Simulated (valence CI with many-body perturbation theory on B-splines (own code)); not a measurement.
**Which ion has this spectrum?**

A relativistic CI+MBPT calculation for an atom or ion with 14 electrons gives these levels (eV):

| J | Parity | E | g |
| --- | --- | --- | --- |
| 0 | even | 0.0 |  |
| 1 | even | 1770.0 | 1.48 |
| 2 | even | 1782.3 | 1.14 |
| 2 | odd | 2063.1 | 1.46 |
| 1 | odd | 2095.0 | 1.02 |
| 2 | odd | 2101.0 | 0.75 |
| 1 | odd | 2182.2 | 0.91 |
| 1 | even | 2401.8 | 0.46 |
| 2 | even | 2413.9 | 1.08 |
| 2 | odd | 2487.7 | 1.27 |
| 3 | odd | 2491.7 | 1.08 |
| 3 | even | 2781.7 | 1.31 |
| 2 | even | 2804.2 | 1.03 |
| 2 | even | 3565.9 | 1.30 |

The energies are calculated, and their last digits are not significant.

(1) Which is it?
A. No88+
B. Rf90+
C. Lr89+
D. Md87+

Results:

(1) A. No88+, ground level (3s^2 3p1/2^2) J=0.

Time and hardware: the calculation behind this took 3.2 min of wall time on one thread of Intel Xeon Platinum 8488C (Sapphire Rapids). The host was shared, so the time is rough.
